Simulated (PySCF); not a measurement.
Constitutional and geometric isomers with formula CH5BN2. All species are isolated molecules in the gas phase. One relaxed conformer stands for each flexible species; it need not be the lowest. Strings in code marks are SMILES.

The four lowest singlet excitations (Tamm–Dancoff). The numbers are results of PBE-D3(BJ)/def2-TZVP // B3LYP-D3(BJ)/def2-TZVP (PySCF), not measurements. Excitations are Tamm–Dancoff values on a coarser integration grid. The basis has no diffuse functions, so Rydberg states are missing or too high.

```json
[
 {"state": "S1", "energy (eV)": "3.30", "wavelength (nm)": "376", "oscillator strength": "0.003"},
 {"state": "S2", "energy (eV)": "4.00", "wavelength (nm)": "310", "oscillator strength": "0.059"},
 {"state": "S3", "energy (eV)": "5.50", "wavelength (nm)": "226", "oscillator strength": "0.030"},
 {"state": "S4", "energy (eV)": "6.13", "wavelength (nm)": "202", "oscillator strength": "0.044"}
]
```

### Question
Which member gives these states?
(A) `[H]/N=C(\B)N` (H–B–C–N torsion -122°, N–C–N–H torsion 7°)
(B) `[H]/N=C\BN` (N–C–B–N torsion -180°, C–B–N–H torsion 0°)
(C) `C=NBN` (C–N–B–N torsion -91°, N–B–N–H torsion -173°)
(D) `B=C(N)N` (N–C–N–H torsion -64°, N–C–N–H torsion -64°)

### Answer
A, `[H]/N=C(\B)N` (H–B–C–N torsion -122°, N–C–N–H torsion 7°)
